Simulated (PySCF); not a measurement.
Members of one series of related molecules.

All values: wB97X-D/def2-SVPD (PySCF) at GFN2-xTB geometries, gas phase, one conformer each. Core orbitals are frozen in the response; Δα² is half the sum of the squared differences of the principal polarisabilities.

Question: Rank by dipole moment, lowest first.
A. `[CH3:1][O:2][c:3]1[cH:4][n:5][n:6][nH:7]1` with C1–O2–C3–C4 0°
B. `[CH2:1]=[CH:2][c:3]1[cH:4][n:5][n:6][nH:7]1` with C1–C2–C3–C4 0°
C. `C1=CNN=N1`
D. `C#CC1=CN=NN1`
E. `Cc1cnn[nH]1`
F. `[CH3:1][C:2](=[O:3])[c:4]1[cH:5][n:6][n:7][nH:8]1` with C1–C2–C4–C5 0°

Answer: F (2.99 D), D (4.21 D), C (4.50 D), B (4.68 D), A (4.93 D), E (5.08 D).

Question: Rank by mean static polarisability, lowest first.
A. `COC1=CN=NN1`
B. `c1c[nH]nn1`
C. `CC(=O)c1cnn[nH]1`
D. `CC1=CN=NN1`
E. `CC(C)c1cnn[nH]1`
F. `C#Cc1cnn[nH]1`

Answer: B (6.15 Å³), D (7.99 Å³), A (8.69 Å³), F (9.85 Å³), C (10.24 Å³), E (11.43 Å³).

All values together:

| SMILES | change | formula | μ (D) | HOMO (eV) | LUMO (eV) | α (Å³) | Δα (Å³) | electrons | α per electron (Å³) |
| --- | --- | --- | --- | --- | --- | --- | --- | --- | --- |
| CC(=O)c1cnn[nH]1 | parent | C4H5N3O | 2.99 | -9.94 | -0.42 | 10.24 | 5.85 | 58 | 0.177 |
| C#Cc1cnn[nH]1 | COCH3 replaced by ethynyl | C4H3N3 | 4.21 | -9.21 | 0.47 | 9.85 | 8.06 | 48 | 0.205 |
| CC(C)c1cnn[nH]1 | COCH3 replaced by iPr | C5H9N3 | 5.20 | -9.12 | 1.94 | 11.43 | 3.71 | 60 | 0.191 |
| [SiH3]c1cnn[nH]1 | COCH3 replaced by SiH3 | C2H5N3Si | 4.35 | -9.57 | 1.17 | 10.15 | 4.66 | 52 | 0.195 |
| Clc1cnn[nH]1 | COCH3 replaced by Cl | C2H2ClN3 | 3.28 | -9.57 | 1.24 | 8.20 | 4.62 | 52 | 0.158 |
| c1c[nH]nn1 | COCH3 replaced by H | C2H3N3 | 4.50 | -9.64 | 1.64 | 6.15 | 2.91 | 36 | 0.171 |
| Cc1cnn[nH]1 | COCH3 replaced by CH3 | C3H5N3 | 5.08 | -9.22 | 1.76 | 7.99 | 3.73 | 44 | 0.181 |
| Fc1cnn[nH]1 | COCH3 replaced by F | C2H2FN3 | 3.15 | -9.73 | 1.53 | 6.23 | 3.01 | 44 | 0.142 |
| C=Cc1cnn[nH]1 | COCH3 replaced by vinyl | C4H5N3 | 4.68 | -8.79 | 0.37 | 10.21 | 7.30 | 50 | 0.204 |
| COc1cnn[nH]1 | COCH3 replaced by OCH3 | C3H5N3O | 4.93 | -8.85 | 1.97 | 8.69 | 4.32 | 52 | 0.167 |

Conformers: `[CH3:1][C:2](=[O:3])[c:4]1[cH:5][n:6][n:7][nH:8]1` with C1–C2–C4–C5 0°; `[CH3:1][CH:2]([CH3:3])[c:4]1[cH:5][n:6][n:7][nH:8]1` with C1–C2–C4–C5 61°; `[CH2:1]=[CH:2][c:3]1[cH:4][n:5][n:6][nH:7]1` with C1–C2–C3–C4 0°; `[CH3:1][O:2][c:3]1[cH:4][n:5][n:6][nH:7]1` with C1–O2–C3–C4 0°.

Question: Give the shifts from the parent, `CC(=O)c1cnn[nH]1`.

Answer: 
```tsv
SMILES	change in μ (D)	change in HOMO (eV)	change in LUMO (eV)	change in mean α (Å³)
C#Cc1cnn[nH]1	+1.22	+0.73	+0.89	-0.39
CC(C)c1cnn[nH]1	+2.21	+0.82	+2.36	+1.19
[SiH3]c1cnn[nH]1	+1.36	+0.37	+1.59	-0.09
Clc1cnn[nH]1	+0.29	+0.37	+1.66	-2.04
c1c[nH]nn1	+1.51	+0.30	+2.06	-4.09
Cc1cnn[nH]1	+2.09	+0.72	+2.18	-2.25
Fc1cnn[nH]1	+0.16	+0.21	+1.95	-4.01
C=Cc1cnn[nH]1	+1.69	+1.15	+0.79	-0.03
COc1cnn[nH]1	+1.94	+1.09	+2.39	-1.55
```

Question: How closely does the mean polarisability follow the number of electrons in this set?

Answer: The correlation coefficient is 0.84; α per electron runs from 0.142 to 0.205 Å³.

Run times: 10 timed runs behind this (TDDFT wB97X-D/def2-SVPD; inputs of 8 to 17 atoms) took 9.4 s to 2.3 min of wall time each (median 31 s), on one thread of Arm Neoverse V1 or Arm Neoverse V2 (where recorded). Some hosts were shared with other jobs.
